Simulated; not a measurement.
Values are calculated unless marked as measured or tabulated.
Md II, configuration [Rn] 5f14 (not the ground configuration).

Code: a radial shooting solver on a logarithmic mesh with Libxc functionals. Model: scalar-relativistic Kohn-Sham, PBEsol, spin-unpolarised, spherical densities, point nucleus.

Energy parts (hartree):
total: -35645.5393
kinetic: 44076.8199
electron-nucleus: -92251.9243
Hartree: 13083.1486
exchange-correlation: -553.5835

Orbitals (lengths in bohr, moments of r in powers of bohr; <r^-3> diverges for s and p1/2; r(max) is where P^2 peaks):
orbital,occ.,eigenvalue (hartree),r(max),<r^2>,<r^-3>,<1/r>
1s,2,-5389.203,0.006743,0.0001976,-,148.1
2s,2,-1045.609,0.04144,0.002918,-,34.90
2p,6,-833.9223,0.03660,0.002775,71550,27.26
3s,2,-271.5080,0.1182,0.01876,-,12.70
3p,6,-214.0641,0.1237,0.02106,18020,10.60
3d,10,-171.8334,0.1016,0.01770,1816,9.711
4s,2,-72.70997,0.2623,0.08496,-,5.562
4p,6,-54.05545,0.2855,0.1024,4976,4.738
4d,10,-37.96660,0.2880,0.1106,465.3,4.272
4f,14,-21.79425,0.2457,0.1041,107.6,3.932
5s,2,-16.75291,0.5322,0.3445,-,2.581
5p,6,-10.75583,0.5982,0.4488,1297,2.177
5d,10,-5.22502,0.6663,0.6064,101.8,1.827
5f,14,-0.25592,0.8085,1.689,11.59,1.209
6s,2,-2.35167,1.119,1.713,-,1.075
6p,6,-1.03343,1.388,2.971,175.5,0.7980
6d,0,-0.15182,2.480,15.85,2.755,0.3643
7s,0,-0.29484,3.086,14.93,-,0.3422

The highest occupied level is 5f at -6.964 eV. The configuration is held as typed, so some empty levels lie below it. The density falls to 0.001 e/bohr^3 at r = 3.73 bohr.

Run time: the calculation behind this needed 0.21 s (wall time) on one thread (processor not recorded).
